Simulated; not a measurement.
Reactions of C2H6O2Si2, SMILES `O[SiH2]C#C[SiH2]O`.

Calculated with an electronic-structure code (gas phase, PBE0-D4/def2-TZVP geometries, no zero-point term in ΔE). CCSD(T)/CBS is the MP2 limit (def2-TZVPP, def2-QZVPP) plus CCSD(T) − MP2 in def2-TZVPP, frozen cores. This one scheme is used for every species, atoms too. Functionals use def2-TZVPP. Open shells (•) are unrestricted, without spin–orbit coupling. Spin–orbit coupling would lower the free atoms: a little for C, O, Si. Elements past krypton have def2 core potentials. For Ge, Te outer-core shells are correlated without core-valence functions, so the limit isn't a true one: a few kJ/mol of doubt a bond, and 10 to 20 or more in all where bonds break to atoms. Scalar relativity is left out up to krypton. One conformer a species, not always the lowest. Close contacts that the SMILES don't draw, and that count in the energies: H···B 1.34 Å in `BB[SiH2]O`.

```csv
reaction,B2PLYP (kJ/mol),CCSD(T)/CBS(def2) (kJ/mol)
`O[SiH2]C#C[SiH2]O` + `CN[SiH3]` → `CN([SiH3])[SiH2]O` + `C#C[SiH2]O`,-27,-34
`O[SiH2]C#C[SiH2]O` → `C#C[SiH2]O` + `O[SiH]`,221,226
`O[SiH2]C#C[SiH2]O` + `N[Si](O)(Cl)Cl` → `O[SiH2]N[Si](O)(Cl)Cl` + `C#C[SiH2]O`,-32,-37
`O[SiH2]C#C[SiH2]O` + H₂Te → `O[SiH2][TeH]` + `C#C[SiH2]O`,-17,-24
`O[SiH2]C#C[SiH2]O` + `C[SiH](F)[GeH3]` → `C[SiH](F)[SiH2]O` + `O[SiH2]C#[C][GeH3]`,52,52
`O[SiH2]C#C[SiH2]O` → `O[SiH](O)C#C[SiH3]`,-21,-21
`O[SiH2]C#C[SiH2]O` → 2 C• + 6 H• + 2 O• + 2 Si•,4643,4704
`O[SiH2]C#C[SiH2]O` + `BB` → `BB[SiH2]O` + `C#C[SiH2]O`,48,31
`O[SiH2]C#C[SiH2]O` + `[CH3][ZnH]` → `O[SiH2][CH2][ZnH]` + `C#C[SiH2]O`,22,15
`O[SiH2]C#C[SiH2]O` + `OCO` → `OCO[SiH2]O` + `C#C[SiH2]O`,-68,-69
```

Largest T1 diagnostic: 0.016, for `O[SiH]`.

Wall times of runs on species here (3 to 14 atoms): PBE0-D4/def2-TZVPP single point (19 runs), 0.25 to 10 s each on 2 to 4 threads, plus one NVIDIA H100 GPU for 3 of the runs; PBE0-D4/def2-TZVP vibrational analysis (13 runs), 1.5 s to 11 min each on 2 to 4 threads, plus one NVIDIA H100 GPU for one of the runs. They ran on various AMD EPYC, Arm Neoverse and Intel Xeon processors (where recorded). Some hosts and some GPUs were shared, so the times are rough. The program was a development build.
